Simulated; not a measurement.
Results of the Gaussian-basis code of the program.

Basis-set series for C$_{7}$H$_{12}$ (`CC1=CCCCC1`). The species carries charge 0 and has multiplicity 1. All single points use the PBE0-D4/def2-TZVP geometry. It is a higher conformer; a search finds a lower one.

Z-matrix (Å, degrees):
```
C
C 1 1.491
H 1 1.096 2 111.0
H 1 1.096 2 111.0 3 -118.2
H 1 1.092 2 111.6 3 120.8
C 2 1.332 1 124.1 3 -120.7
C 2 1.501 1 118.8 3 58.4
C 6 1.496 2 119.3 1 179.7
H 6 1.086 2 120.8 1 -0.2
C 7 1.534 2 111.8 1 134.2
H 7 1.099 2 108.7 1 -105.2
H 7 1.093 2 111.0 1 11.1
C 8 1.533 6 110.7 2 46.7
H 8 1.092 6 111.3 2 169.4
H 8 1.099 6 109.6 2 -73.7
H 10 1.093 7 108.9 2 166.4
H 10 1.093 7 108.2 2 -78.5
H 13 1.093 8 109.5 6 -169.2
H 13 1.093 8 107.9 6 75.4
```

```csv
functional,basis,functions,energy (Eh),HOMO (eV),LUMO (eV)
PBE0-D4,def2-TZVPP,385,-273.73239,-6.55,0.72
PBE0-D4,def2-QZVPP,759,-273.74740,-6.56,0.62
ωB97M-V,def2-TZVPP,385,-273.91048,-8.77,2.53
ωB97M-V,def2-QZVPP,759,-273.92499,-8.78,1.85
```

(1) Give the rows for def2-SVP. (Best estimate.)

## Answers

(1) The calculation gave: 
```json
{"functional": "PBE0-D4", "basis": "def2-SVP", "functions": "158", "energy (Eh)": "-273.44260", "HOMO (eV)": "-6.52", "LUMO (eV)": "0.90"}
{"functional": "ωB97M-V", "basis": "def2-SVP", "functions": "158", "energy (Eh)": "-273.60384", "HOMO (eV)": "-8.75", "LUMO (eV)": "3.01"}
```

Positive LUMOs are unbound and depend on the basis.

Wall times of runs on this molecule (19 atoms): PBE0-D4/def2-SVP single point, 3 s on 2 threads; B97M-V/def2-TZVPP single point, 5.5 s on one NVIDIA H100 GPU, with 2 threads; wB97M-V/def2-SVP single point, 10 s on 2 threads; PBE0-D4/def2-TZVP relaxation, 17 s on one NVIDIA H100 GPU, with 2 threads. The processor was AMD EPYC 7R13. The hosts and some GPUs were shared, so the times are rough. The program was a development build.
